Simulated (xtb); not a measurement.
Intended: BF2 (SMILES F[B]F), doublet, geometry from GFN2-xTB, atoms displaced at random by about 0.06 Å a coordinate, GFN2-xTB (xtb 6.7.1).

Input for xtb:
```
$ xtb mol.xyz --gfn 2 --chrg 0 --uhf 1 --hess --json

# file mol.xyz
3

F     -1.14127247    -0.16305321     0.05292165
B     -0.02764514     0.50859287    -0.05547451
F      1.18635908    -0.24673636    -0.04672139
```

It wrote (shortened):

```
   ID    Z sym.   atoms
    1    9 F      1, 3
    2    5 B      2

           -------------------------------------------------
          |                Calculation Setup                |
           -------------------------------------------------

           -------------------------------------------------
          |                 G F N 2 - x T B                 |
           -------------------------------------------------

          ...................................................
          :                      SETUP                      :
          :.................................................:
          :  # basis functions                  12          :
          :  # atomic orbitals                  12          :
          :  # shells                            6          :
          :  # electrons                        17          :
          :  max. iterations                   250          :
          :  Hamiltonian                  GFN2-xTB          :
          :  restarted?                      false          :
          :  GBSA solvation                  false          :
          :  PC potential                    false          :
          :  electronic temp.          300.0000000     K    :
          :  accuracy                    1.0000000          :
          :  -> integral cutoff          0.2500000E+02      :
          :  -> integral neglect         0.1000000E-07      :
          :  -> SCF convergence          0.1000000E-05 Eh   :
          :  -> wf. convergence          0.1000000E-03 e    :
          :  Broyden damping             0.4000000          :
          :  net charge                          0          :
          :  unpaired electrons                  1          :
          ...................................................

 iter      E             dE          RMSdq      gap      omega  full diag
   1    -10.6786314 -0.106786E+02  0.107E+01    1.72       0.0  T
   2    -10.7064348 -0.278034E-01  0.651E+00    1.97       1.0  T
   3    -10.7080195 -0.158472E-02  0.153E+00    2.49       1.0  T
   4    -10.7108497 -0.283013E-02  0.542E-01    2.62       1.0  T
   5    -10.7105371  0.312616E-03  0.393E-01    2.55       1.0  T
   6    -10.7110456 -0.508523E-03  0.811E-02    2.58       1.0  T
   7    -10.7110599 -0.142907E-04  0.278E-02    2.57       2.1  T
   8    -10.7110622 -0.236216E-05  0.604E-03    2.57       9.6  T
   9    -10.7110624 -0.130271E-06  0.433E-04    2.57     133.4  T
[...]
         :: total energy             -10.687867753570 Eh    ::
[...]
          :  imag. cutoff                  -20.0000000 cm⁻¹ :
          :.................................................:

    mode    ω/cm⁻¹     T·S(HO)/kcal·mol⁻¹    T·S(FR)/kcal·mol⁻¹   T·S(vib)
   ------------------------------------------------------------------------
   ------------------------------------------------------------------------

   temp. (K)  partition function   enthalpy   heat capacity  entropy
                                   cal/mol     cal/K/mol   cal/K/mol   J/K/mol
 298.15  VIB   1.17                  238.199      2.251      1.119
         ROT  0.850E+04              888.752      2.981     20.962
         INT  0.999E+04             1126.952      5.232     22.082
         TR   0.330E+27             1481.254      4.968     37.563
         TOT                        2608.2054    10.1999    59.6445   249.5527

       T/K    H(0)-H(T)+PV         H(T)/Eh          T*S/Eh         G(T)/Eh
   ------------------------------------------------------------------------
    298.15    0.415644E-02    0.982184E-02    0.283390E-01   -0.185172E-01
   ------------------------------------------------------------------------

         :::::::::::::::::::::::::::::::::::::::::::::::::::::
         ::                  THERMODYNAMIC                  ::
         :::::::::::::::::::::::::::::::::::::::::::::::::::::
         :: total free energy         -10.706384953831 Eh   ::
         ::.................................................::
         :: total energy              -10.687867753572 Eh   ::
         :: zero point energy           0.005665398385 Eh   ::
         :: G(RRHO) w/o ZPVE           -0.024182598645 Eh   ::
         :: G(RRHO) contrib.           -0.018517200260 Eh   ::
         :::::::::::::::::::::::::::::::::::::::::::::::::::::

           -------------------------------------------------
          | TOTAL ENERGY              -10.687867753572 Eh   |
          | TOTAL ENTHALPY            -10.678045915240 Eh   |
          | TOTAL FREE ENERGY         -10.706384953831 Eh   |
          | GRADIENT NORM               0.073668871287 Eh/α |
          | HOMO-LUMO GAP               2.568474558873 eV   |
           -------------------------------------------------
########################################################################
[WARNING] Runtime exception occurred
-1- hessian_numhess: Hessian on incompletely optimized geometry!
########################################################################

normal termination of xtb
```

Problem. What went wrong, and how is it mended?

Solution. --hess was run on a geometry that wasn't optimised. The run ends without an error, but with the wrong result: -10.68787 Eh against -10.69490 Eh for the correct input (4.42 kcal/mol). Signs: gap 2.57 eV in place of 2.82 eV; gradient norm 0.074 Eh/bohr in place of 0.000 Eh/bohr. Mend: use --ohess.
```diff
-$ xtb mol.xyz --gfn 2 --chrg 0 --uhf 1 --hess --json
+$ xtb mol.xyz --gfn 2 --chrg 0 --uhf 1 --ohess --json
```
